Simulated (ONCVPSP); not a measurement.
**Building the ONCV potential for Sb (PBE, scalar-relativistic).**

Input for ONCVPSP 4.0.1:

```
# ATOM AND REFERENCE CONFIGURATION
# atsym  z   nc   nv     iexc    psfile
  Sb 51.00    6    5        4      upf
#
#   n    l    f
    1    0    2.00
    2    0    2.00
    2    1    6.00
    3    0    2.00
    3    1    6.00
    3    2   10.00
    4    0    2.00
    4    1    6.00
    4    2   10.00
    5    0    1.75
    5    1    3.25
#
# PSEUDOPOTENTIAL AND OPTIMIZATION
# lmax
    2
#
#   l,   rc,      ep,       ncon, nbas, qcut
    0    1.15    0.00    3    7    9.70
    1    1.55    0.00    3    7    7.70
    2    1.15    0.00    5   10   15.90
#
# LOCAL POTENTIAL
# lloc, lpopt,  rc(5),   dvloc0
    4    5    1.05    4.00
#
# VANDERBILT-KLEINMAN-BYLANDER PROJECTORs
# l, nproj, debl
    0    2    1.50
    1    2    1.10
    2    2    2.50
#
# MODEL CORE CHARGE
# icmod, fcfact, rcfact
    3    2.75    1.70
#
# LOG DERIVATIVE ANALYSIS
# epsh1, epsh2, depsh
   -7.00    5.00    0.04
#
# OUTPUT GRID
# rlmax, drl
    6.00    0.01
#
# TEST CONFIGURATIONS
# ncnf
    4
# nvcnf
#   n    l    f
    5
    4    0    2.00
    4    1    6.00
    4    2   10.00
    5    0    2.00
    5    1    3.00
#
    5
    4    0    2.00
    4    1    6.00
    4    2   10.00
    5    0    2.00
    5    1    2.00
#
    5
    4    0    2.00
    4    1    6.00
    4    2   10.00
    5    0    2.00
    5    1    1.00
#
    5
    4    0    2.00
    4    1    6.00
    4    2   10.00
    5    0    1.00
    5    1    3.00
#
```

Command:

```bash
oncvpsp.x < Sb.dat > Sb.out
```

Resulting log (shortened: citation, most of the input echo, consistency checks and plot data are left out):

```
ONCVPSP  (Optimized Norm-Conservinng Vanderbilt PSeudopotential)
scalar-relativistic version 4.0.1

#   n    l    f        energy (Ha)
    1    0    2.00    -1.1137316E+03
    2    0    2.00    -1.6948846E+02
    2    1    6.00    -1.5215559E+02
    3    0    2.00    -3.3239965E+01
    3    1    6.00    -2.7590418E+01
    3    2   10.00    -1.8971605E+01
    4    0    2.00    -5.4833144E+00
    4    1    6.00    -3.7542865E+00
    4    2   10.00    -1.2445038E+00
    5    0    1.75    -4.7906066E-01
    5    1    3.25    -1.8290081E-01

Reference configufation results
  iterations    25
  all-electron total energy (Ha)   -6.48137704D+03

Begin loop to  construct optimized pseudo wave functions
and semi-local pseudopoentials for all angular momenta

Calculating optimized projector #   1

 for l=   0

    Fraction of norm inside rc  0.906152
    Optimizing pswf for qcut=   9.72 a_B^-1,  ecut=  47.22 Ha
    Residual kinetic energy error=  2.76D-05 Ha

    Energy error per electron        Cutoff
         Ha          eV             Ha
         0.01000     0.27211       30.73
         0.00100     0.02721       37.90
         0.00010     0.00272       43.56
         0.00001     0.00027      106.69

Calculating optimized projector #   2

 for l=   0

    Fraction of norm inside rc  0.057229
    Optimizing pswf for qcut=   9.72 a_B^-1,  ecut=  47.22 Ha
    Residual kinetic energy error=  2.03D-05 Ha

    Energy error per electron        Cutoff
         Ha          eV             Ha
         0.01000     0.27211       27.02
         0.00100     0.02721       36.31
         0.00010     0.00272       42.88
         0.00001     0.00027       57.89

Calculating optimized projector #   1

 for l=   1

    Fraction of norm inside rc  0.975940
    Optimizing pswf for qcut=   7.69 a_B^-1,  ecut=  29.56 Ha
    Residual kinetic energy error=  1.33D-05 Ha

    Energy error per electron        Cutoff
         Ha          eV             Ha
         0.01000     0.27211       19.31
         0.00100     0.02721       23.41
         0.00010     0.00272       26.71
         0.00001     0.00027       31.86

Calculating optimized projector #   2

 for l=   1

    Fraction of norm inside rc  0.073099
    Optimizing pswf for qcut=   7.69 a_B^-1,  ecut=  29.56 Ha
    Residual kinetic energy error=  3.62D-06 Ha

    Energy error per electron        Cutoff
         Ha          eV             Ha
         0.01000     0.27211       15.55
         0.00100     0.02721       20.86
         0.00010     0.00272       24.99
         0.00001     0.00027       28.34

   Wellstate for l =  2  n =  6
     eigenvalue =   1.2555
     asymptotic potential =   1.7555
     half-point radius =  4.4441

Calculating optimized projector #   1

 for l=   2

    Fraction of norm inside rc  0.674634
    Optimizing pswf for qcut=  15.88 a_B^-1,  ecut= 126.12 Ha
    Residual kinetic energy error=  3.00D-08 Ha

    Energy error per electron        Cutoff
         Ha          eV             Ha
         0.01000     0.27211       38.18
         0.00100     0.02721       47.57
         0.00010     0.00272       58.87
         0.00001     0.00027       93.75

Calculating optimized projector #   2

 for l=   2

    Fraction of norm inside rc  0.041075
    Optimizing pswf for qcut=  15.88 a_B^-1,  ecut= 126.12 Ha
    Residual kinetic energy error=  8.50D-09 Ha

    Energy error per electron        Cutoff
         Ha          eV             Ha
         0.01000     0.27211       30.28
         0.00100     0.02721       42.04
         0.00010     0.00272       52.17
         0.00001     0.00027       60.65

Construct Vanderbilt / Kleinmman-Bylander projectors

B matrix Hermiticity error, ll=   0
   1   2    1.0636E-03

  Orthonormal projector coefficients  2.7539E+01  3.0239E+00

B matrix Hermiticity error, ll=   1
   1   2    4.9326E-04

  Orthonormal projector coefficients  4.5895E+00 -2.0658E-01

B matrix Hermiticity error, ll=   2
   1   2   -3.1787E-04

  Orthonormal projector coefficients -6.9537E+00 -2.0275E+00

Model core correction analysis
  based on d2Exc/dn_idn_j

d2excae - all-electron derivatives

   -3.595010D-02   -3.283116D-02   -2.507787D-02   -2.762401D-03
   -1.492130D-03
   -3.283127D-02   -3.107499D-02   -2.517969D-02   -3.191037D-03
   -1.545224D-03
   -2.507804D-02   -2.517978D-02   -2.373594D-02   -6.468139D-03
   -2.975303D-03
   -2.762338D-03   -3.190894D-03   -6.467792D-03   -2.531104D-02
   -2.019509D-02
   -1.492136D-03   -1.545196D-03   -2.975158D-03   -2.019448D-02
   -2.186563D-02

d2excps - pseudofunction derivatives with no core correction

   -4.126112D-02   -3.644211D-02   -2.704839D-02   -3.554230D-03
   -1.855165D-03
   -3.644248D-02   -3.381585D-02   -2.709891D-02   -3.750144D-03
   -1.811458D-03
   -2.704869D-02   -2.709901D-02   -2.529317D-02   -6.672499D-03
   -3.104690D-03
   -3.554066D-03   -3.750026D-03   -6.672157D-03   -2.539714D-02
   -2.023675D-02
   -1.855210D-03   -1.811441D-03   -3.104547D-03   -2.023613D-02
   -2.188801D-02

rms 2nd derivative error    1.808537E-03

rmatch, rhocmatch    0.5213   48.7169

Teter function model core charge with specified parameters

d2excps - pseudofunction derivatives with core correction

   -3.023699D-02   -2.827921D-02   -2.272576D-02   -2.413133D-03
   -1.270161D-03
   -2.827923D-02   -2.737705D-02   -2.344253D-02   -2.948844D-03
   -1.367567D-03
   -2.272578D-02   -2.344254D-02   -2.296342D-02   -6.293045D-03
   -2.872144D-03
   -2.413047D-03   -2.948690D-03   -6.292698D-03   -2.525882D-02
   -2.017150D-02
   -1.270148D-03   -1.367529D-03   -2.871998D-03   -2.017088D-02
   -2.185410D-02

rms 2nd derivative error    2.059739E-03

Pseudoatom total energy -241.246350

Diagnostic tests using Vanderbilt-Kleinman-Bylander pseudopotentials
  1 or more projectors used as specified by nproj input data

   l    rcore       rmatch      e in        delta e   norm test  slope test

   0   1.1552027   1.1902772  -5.4833144   0.0001751   0.9999192   0.9999474
   0   1.1552027   1.1902772  -0.4790607   0.0000457   1.0002218   1.0001270

   1   1.5579633   1.6052665  -3.7542865  -0.0000251   1.0002963   1.0002769
   1   1.5579633   1.6052665  -0.1829008   0.0000074   1.0000432   1.0000299

   2   1.1552027   1.1902772  -1.2445038  -0.0002057   1.0001724   1.0000572
   2   1.1552027   1.1902772   1.2554962  -0.0004513   1.0006516   1.0006516

 Testing for bound ghosts
   n   l    E NL Schr. Eq   E Basis Diag.   E Cutoff

   1   0       -5.483139       -5.483183    142.30
   2   0       -0.479015       -0.355357    142.30

   2   1       -3.754312       -3.754294     92.81
   3   1       -0.182893       -0.125573     92.81

   3   2       -1.244709       -1.243086    415.39

 Testing for highly-localized positive-energy ghosts
       l    <radius>/rc     E Basis Diag.   E Cutoff

       0        0.259923       27.617416    142.30  WARNING - GHOST(+)

Test configuration 0

   n   l     f        eae           eps        diff
   1   0  2.0000-1113.73160636
   2   0  2.0000 -169.48845582
   2   1  6.0000 -152.15558791
   3   0  2.0000  -33.23996486
   3   1  6.0000  -27.59041778
   3   2 10.0000  -18.97160454
   4   0  2.0000   -5.48331444   -5.48313936    1.75D-04
   4   1  6.0000   -3.75428647   -3.75431156   -2.51D-05
   4   2 10.0000   -1.24450383   -1.24470949   -2.06D-04
   5   0  1.7500   -0.47906066   -0.47901497    4.57D-05
   5   1  3.2500   -0.18290081   -0.18289340    7.41D-06

    Total energies and differences
      AE_ref= -6.48137704D+03  AE_tst= -6.48137704D+03  dif=  0.00D+00
      PS_ref= -2.41246350D+02  PS_tst= -2.41246350D+02  dif=  6.54D-13
      PSP excitation error= -6.54D-13

Test configuration 1

   n   l     f        eae           eps        diff
   1   0  2.0000-1113.71769235
   2   0  2.0000 -169.47480926
   2   1  6.0000 -152.14197159
   3   0  2.0000  -33.22614957
   3   1  6.0000  -27.57660970
   3   2 10.0000  -18.95781436
   4   0  2.0000   -5.46955942   -5.46934183    2.18D-04
   4   1  6.0000   -3.74060781   -3.74062189   -1.41D-05
   4   2 10.0000   -1.23138386   -1.23160612   -2.22D-04
   5   0  2.0000   -0.47152657   -0.47147449    5.21D-05
   5   1  3.0000   -0.17742736   -0.17741984    7.51D-06

    Total energies and differences
      AE_ref= -6.48137704D+03  AE_tst= -6.48145081D+03  dif= -7.38D-02
      PS_ref= -2.41246350D+02  PS_tst= -2.41320123D+02  dif= -7.38D-02
      PSP excitation error= -2.97D-06

Test configuration 2

   n   l     f        eae           eps        diff
   1   0  2.0000-1114.03413789
   2   0  2.0000 -169.78975401
   2   1  6.0000 -152.45709383
   3   0  2.0000  -33.54052377
   3   1  6.0000  -27.89099726
   3   2 10.0000  -19.27218047
   4   0  2.0000   -5.78291286   -5.78283316    7.97D-05
   4   1  6.0000   -4.05387737   -4.05397366   -9.63D-05
   4   2 10.0000   -1.54373569   -1.54396072   -2.25D-04
   5   0  2.0000   -0.75847059   -0.75841958    5.10D-05
   5   1  2.0000   -0.44074538   -0.44073443    1.09D-05

    Total energies and differences
      AE_ref= -6.48137704D+03  AE_tst= -6.48114516D+03  dif=  2.32D-01
      PS_ref= -2.41246350D+02  PS_tst= -2.41014404D+02  dif=  2.32D-01
      PSP excitation error= -6.84D-05

Test configuration 3

   n   l     f        eae           eps        diff
   1   0  2.0000-1114.40503870
   2   0  2.0000 -170.15759820
   2   1  6.0000 -152.82527887
   3   0  2.0000  -33.90719696
   3   1  6.0000  -28.25769439
   3   2 10.0000  -19.63884373
   4   0  2.0000   -6.14729266   -6.14752737   -2.35D-04
   4   1  6.0000   -4.41798677   -4.41826957   -2.83D-04
   4   2 10.0000   -1.90576267   -1.90600208   -2.39D-04
   5   0  2.0000   -1.08105357   -1.08102487    2.87D-05
   5   1  1.0000   -0.73798249   -0.73798027    2.22D-06

    Total energies and differences
      AE_ref= -6.48137704D+03  AE_tst= -6.48055833D+03  dif=  8.19D-01
      PS_ref= -2.41246350D+02  PS_tst= -2.40427436D+02  dif=  8.19D-01
      PSP excitation error= -2.08D-04

Test configuration 4

   n   l     f        eae           eps        diff
   1   0  2.0000-1114.08925830
   2   0  2.0000 -169.84383960
   2   1  6.0000 -152.51103313
   3   0  2.0000  -33.59535762
   3   1  6.0000  -27.94579872
   3   2 10.0000  -19.32691087
   4   0  2.0000   -5.83745280   -5.83755172   -9.89D-05
   4   1  6.0000   -4.10806936   -4.10821175   -1.42D-04
   4   2 10.0000   -1.59557680   -1.59573520   -1.58D-04
   5   0  1.0000   -0.78879835   -0.78878531    1.30D-05
   5   1  3.0000   -0.46471919   -0.46471715    2.04D-06

    Total energies and differences
      AE_ref= -6.48137704D+03  AE_tst= -6.48082424D+03  dif=  5.53D-01
      PS_ref= -2.41246350D+02  PS_tst= -2.40693490D+02  dif=  5.53D-01
      PSP excitation error= -6.73D-05
```

The run took about 4.6 s on one core of a shared server CPU.
